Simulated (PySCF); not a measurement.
# Electric field gradients of `[CH3][In]([CH3])[CH3]`, C3H9In

Geometry (Å), atoms numbered from 1 in this order:
```xyz
13

In    0.0096   -0.0091    0.0013
C     2.1835   -0.0326   -0.0323
H     2.5876   -1.0526   -0.0963
H     2.5761    0.4448    0.8796
H     2.5518    0.5494   -0.8917
C    -1.0543    1.8867    0.0076
H    -1.6590    1.9734    0.9244
H    -1.7492    1.9316   -0.8457
H    -0.3744    2.7489   -0.0463
C    -1.1179   -1.8681    0.0271
H    -2.2024   -1.6880    0.0356
H    -0.8528   -2.4614    0.9164
H    -0.8681   -2.4750   -0.8576
```

Level of theory for the field gradients with picture change: PBE0/pcSseg-1 (x2c-TZVPall-2c with s functions decontracted on In), 2c X2C, spin–orbit coupling included (SNSO), no solvent, finite nuclei, PBE0-D3(BJ)/def2-SVP geometry (PySCF 2.14 with density-fitted X2C routines).

Quadrupole moments (barn): 115In 0.77.

Q: Give Vzz, the asymmetry η and eQq/h.

A: 
| nucleus | atoms | Vzz (au) | η | eQq/h (MHz) |
| --- | --- | --- | --- | --- |
| 115In | In1 | 7.024 | 0.00 | 1270.8 |

Q: What do the heavy atoms' gradients become without picture change?

A: 
```csv
atoms,with picture change,without
In1,7.024,7.665
```

Vzz in au. Without picture change the untransformed operator acts on decoupled orbitals, whose amplitude near the nucleus is too large.

Time and hardware: the PySCF run behind this (13 atoms in its input) took 1.8 min of wall time on one thread of Arm Neoverse V2, with a peak memory of 1.3 GiB. The host was shared with other jobs.
